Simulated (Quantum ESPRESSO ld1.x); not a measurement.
Md+, 100 electrons, occupied as [Rn] 5f13 7s1.

Method: Dirac Kohn-Sham, PBE, spin-unpolarised, spherical densities, point nucleus; open shells are shared between the two j in proportion to 2j + 1; speed of light set to 13703.6 atomic units (100 times the physical value, a model run); computed with ld1.x of Quantum ESPRESSO 7.5.

Energy parts (eV):
part                    energy
total                  -871745
kinetic                 871599
electron-nucleus      -2068650
Hartree                 339135
exchange-correlation    -13829

Orbitals (lengths in bohr, moments of r in powers of bohr):
orbital     occ.  eigenvalue (eV)       <r^4>
1s1/2          2          -121949   2.249e-07
2s1/2          2         -21552.7  0.00003465
2p1/2          2         -20919.2  0.00002135
2p3/2          4         -20918.8  0.00002136
3s1/2          2         -5595.56    0.001082
3p1/2          2         -5279.06   0.0009293
3p3/2          4         -5278.96   0.0009293
3d3/2          4         -4687.54   0.0005811
3d5/2          6         -4687.51   0.0005811
4s1/2          2         -1477.33     0.01950
4p1/2          2         -1326.25     0.01965
4p3/2          4         -1326.22     0.01965
4d3/2          4         -1043.18     0.01941
4d5/2          6         -1043.17     0.01941
4f5/2          6         -646.969     0.01735
4f7/2          8         -646.967     0.01735
5s1/2          2         -323.846      0.3143
5p1/2          2         -261.856      0.3695
5p3/2          4         -261.850      0.3695
5d3/2          4         -151.534      0.5598
5d5/2          6         -151.532      0.5598
5f5/2    5.57143         -20.8639       3.006
5f7/2    7.42857         -20.8637       3.006
6s1/2          2         -45.7691       9.343
6p1/2          2         -29.2119       16.54
6p3/2          4         -29.2110       16.54
7s1/2          1          -7.9215       547.7

The highest occupied level is 7s1/2 at -7.921 eV. The density falls to 0.001 e/bohr^3 at r = 4.59 bohr.

The calculation behind this took 1.2 s of wall time on one thread (processor not recorded).
